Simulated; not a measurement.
Reactions of CH₈N₂OSi, SMILES `CN[SiH](N)O`.

Calculated with an electronic-structure code (gas phase, PBE0-D4/def2-TZVP geometries, no zero-point term in ΔE). CCSD(T)/CBS is the MP2 limit (def2-TZVPP, def2-QZVPP) plus CCSD(T) − MP2 in def2-TZVPP, frozen cores. This one scheme is used for every species. Functionals use def2-TZVPP. B3LYP here is the variant with VWN-RPA as its local correlation; programs differ in this. def2 core potentials past Kr. For Sn outer-core shells are correlated without core-valence functions, which leaves a few kJ/mol of doubt a bond. Each species was taken in one conformer, which may not be the lowest.

```json
{"reaction": "`CN[SiH](N)O` + `CC(=N)S` → `C/N=C(\\C)S` + `N[SiH](N)O`", "CCSD(T)/CBS(def2) (kJ/mol)": "-13"}
{"reaction": "`CN[SiH](N)O` + HCl → `N[SiH](O)Cl` + CH₃NH₂", "CCSD(T)/CBS(def2) (kJ/mol)": "?"}
{"reaction": "`CN[SiH](N)O` + H–F → `N[SiH](O)F` + CH₃NH₂", "CCSD(T)/CBS(def2) (kJ/mol)": "-89"}
{"reaction": "`CN[SiH](N)O` + `[NH2][SnH]([F])[Cl]` → `CN[SiH](N)F` + `[NH2][SnH]([OH])[Cl]`", "CCSD(T)/CBS(def2) (kJ/mol)": "-20"}
{"reaction": "`CN[SiH](N)O` + `N[SiH2]N` → `N[SiH2]N[SiH](N)O` + CH₃NH₂", "CCSD(T)/CBS(def2) (kJ/mol)": "-19"}
```

(1) Fill in the missing values. (An estimate is asked.)

Largest T1 diagnostic: 0.013, for `CC(=N)S`.

Answers

(1) Computed: `CN[SiH](N)O` + HCl → `N[SiH](O)Cl` + CH₃NH₂: -41.5 kJ/mol.

Wall times of runs on species here (2 to 15 atoms): PBE0-D4/def2-TZVPP single point (14 runs), 0.15 to 4.1 s each on 2 to 4 threads, plus one NVIDIA H100 GPU for one of the runs; PBE0-D4/def2-TZVP vibrational analysis (11 runs), 1.2 s to 2.7 min each on 2 to 4 threads. They ran on various AMD EPYC, Arm Neoverse and Intel Xeon processors (where recorded). Some hosts and some GPUs were shared, and the program was a development build.
